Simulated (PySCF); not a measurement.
CH₃BrGeO, SMILES C[O][Ge][Br] (connectivity only; charge and spin as stated), neutral, multiplicity 1. Heavy atoms are numbered as in [Ge:1]([Br:2])[O:3][CH3:4]. Hydrogens are named by the atom that carries them.

Geometry optimised at PBE0-D3(BJ)/def2-SVP. The structure was generated by enumeration; whether it is a known compound was not checked. One conformer was computed; it need not be the lowest.

All values below come from PySCF with PBE/def2-TZVP.

ESP charges are fitted to the potential on shells at 1.4 to 2.0 van der Waals radii. Atomic charges (e), one atom of each kind:

```json
[
 {"atom": "Ge1", "ESP fit": "0.24", "meta-Löwdin": "0.56", "IAO": "0.56"},
 {"atom": "Br2", "ESP fit": "-0.18", "meta-Löwdin": "-0.28", "IAO": "-0.27"},
 {"atom": "O3", "ESP fit": "-0.20", "meta-Löwdin": "-0.49", "IAO": "-0.51"},
 {"atom": "C4 (CH3)", "ESP fit": "-0.12", "meta-Löwdin": "-0.14", "IAO": "-0.22"},
 {"atom": "H on C4", "ESP fit": "0.08", "meta-Löwdin": "0.11", "IAO": "0.14"}
]
```
